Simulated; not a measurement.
Values are calculated unless marked as measured or tabulated.
How relativity changes the ionisation of the curium ion Cm2+ ([Rn] 5f8) to Cm3+ ([Rn] 5f7). Spin-unpolarised spherical Kohn-Sham, PBEsol, point nucleus unless stated (finite: rms radius 5.8153 fm), a radial shooting solver on a logarithmic mesh with Libxc functionals. A level marked "c x" has the speed of light scaled by that factor and shares open shells by 2j + 1; other Dirac levels either fill j = l - 1/2 first or share by 2j + 1.

non-rel.: E(Cm2+) (hartree) -28391.2223; E(Cm3+) (hartree) -28390.1144; IE (eV) 30.148; HOMO 5f; <r> HOMO (bohr) 1.154
scalar-rel.: E(Cm2+) (hartree) -31217.6901; E(Cm3+) (hartree) -31216.8194; IE (eV) 23.695; HOMO 5f; <r> HOMO (bohr) 1.269
scalar-rel., finite nucleus: E(Cm2+) (hartree) -31191.3046; E(Cm3+) (hartree) -31190.4334; IE (eV) 23.706; HOMO 5f; <r> HOMO (bohr) 1.269
Dirac, 2j+1 shares: E(Cm2+) (hartree) -31358.3070; E(Cm3+) (hartree) -31357.4460; IE (eV) 23.428; HOMO 5f7/2; <r> HOMO (bohr) 1.296
Dirac, low j first: E(Cm2+) (hartree) -31358.4309; E(Cm3+) (hartree) -31357.6025; IE (eV) 22.544; HOMO 5f7/2; <r> HOMO (bohr) 1.304
Dirac, 2j+1 shares, finite nucleus: E(Cm2+) (hartree) -31331.3102; E(Cm3+) (hartree) -31330.4488; IE (eV) 23.440; HOMO 5f7/2; <r> HOMO (bohr) 1.296
Dirac, c x 0.85: E(Cm2+) (hartree) -33243.3796; E(Cm3+) (hartree) -33242.6026; IE (eV) 21.141; HOMO 5f7/2; <r> HOMO (bohr) 1.383
Dirac, c x 2: E(Cm2+) (hartree) -28983.5507; E(Cm3+) (hartree) -28982.5066; IE (eV) 28.412; HOMO 5f7/2; <r> HOMO (bohr) 1.183
Dirac, c x 5: E(Cm2+) (hartree) -28481.3945; E(Cm3+) (hartree) -28480.2968; IE (eV) 29.869; HOMO 5f7/2; <r> HOMO (bohr) 1.159

NIST Atomic Spectra Database: 20.1 eV (semi-empirical). The relativistic part of the total energy of Cm2+ is -2940 hartree (Dirac, 2j+1 shares, finite nucleus), 10 % of the non-relativistic value. Spin polarisation and multiplet splitting of open shells are left out at every level.

Beside tabulated values, note that relativity, absent from the non-relativistic runs, is large for the heavy elements, and spin-unpolarised runs miss the spin-polarisation part of the exchange energy of open shells, and scalar-relativistic runs lack spin-orbit coupling.

Run times: 18 timed runs behind this needed 0.15 to 0.25 s of wall time each (median 0.23 s), on one thread (processor not recorded).
